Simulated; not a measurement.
F5+, 4 electrons, occupied as 1s1 2s2 2p1 (not the ground configuration).

Calculated with a radial shooting solver on a logarithmic mesh with Libxc functionals: Dirac Kohn-Sham, LDA (Slater exchange, Perdew-Wang correlation), spin-unpolarised, spherical densities, finite nucleus; open shells are shared between the two j in proportion to 2j + 1; Fermi nuclear charge, rms radius 2.8976 fm.

Energy parts (hartree):
| part | energy |
|---|---|
| total | -61.15472 |
| kinetic | 61.08757 |
| electron-nucleus | -131.36351 |
| Hartree | 13.44498 |
| exchange-correlation | -4.32376 |

Orbitals (lengths in bohr, moments of r in powers of bohr; r(max) is where P^2 peaks):
1s1/2: occ. 1; eigenvalue (hartree) -32.64498; <r> 0.1706; r(max) 0.1122; <r^4> 0.003899
2s1/2: occ. 2; eigenvalue (hartree) -5.64302; <r> 0.7665; r(max) 0.6464; <r^4> 0.8100
2p1/2: occ. 0.333333; eigenvalue (hartree) -5.15948; <r> 0.6719; r(max) 0.5212; <r^4> 0.5956
2p3/2: occ. 0.666667; eigenvalue (hartree) -5.15291; <r> 0.6728; r(max) 0.5221; <r^4> 0.5984

The highest occupied level is 2p3/2 at -140.22 eV. The electron density at the nucleus is 274.7 e/bohr^3. Summed over all electrons, <r^2> = 1.970 bohr^2, which gives a Langevin (diamagnetic) susceptibility term of -1.56 x 10^-6 cm^3/mol.

Time and hardware: the run behind this took 0.04 s of wall time on one thread (processor not recorded).
